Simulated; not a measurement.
Ba2+, 54 electrons, occupied as [Kr] 4d9 5s2 5p6 4f1 (not the ground configuration). Method: scalar-relativistic Kohn-Sham, HCTH/407, spin-polarised, spherical densities, finite nucleus; open shells are filled with parallel spins first (spin-orbit coupling, left out, can overturn this in heavy ions); Fermi nuclear charge, rms radius 4.8378 fm; computed with a radial shooting solver on a logarithmic mesh with Libxc functionals.

Normalised radial functions P(r) = r R(r), r in bohr:

```
   r/bohr * 4f up (the largest magnitude, 0.878, reaches the edge; | marks zero)
 0.002081 *
 0.002754 *
 0.003644 *
 0.004821 *
 0.006379 *
  0.00844 *
  0.01117 *
  0.01478 *
   0.0194 *
  0.02566 *
  0.03395 *
  0.04493 *
  0.05944 *
  0.07865 |*
   0.1041 | *
   0.1377 |    *
   0.1822 |        *
   0.2411 |                *
   0.3189 |                          *
    0.422 |                                      *
   0.5584 |                                                 *
   0.7388 |                                                      *
   0.9775 |                                                    *
    1.293 |                                            *
    1.711 |                                 *
    2.264 |                      *
    2.996 |             *
    3.964 |      *
    5.245 |  *
```

4f up: eigenvalue -13.752 eV, 0 radial nodes, <r> = 1.26 bohr, 90 % of the charge inside 2.22 bohr.

The calculation behind this took 0.4 s on one thread (processor not recorded).
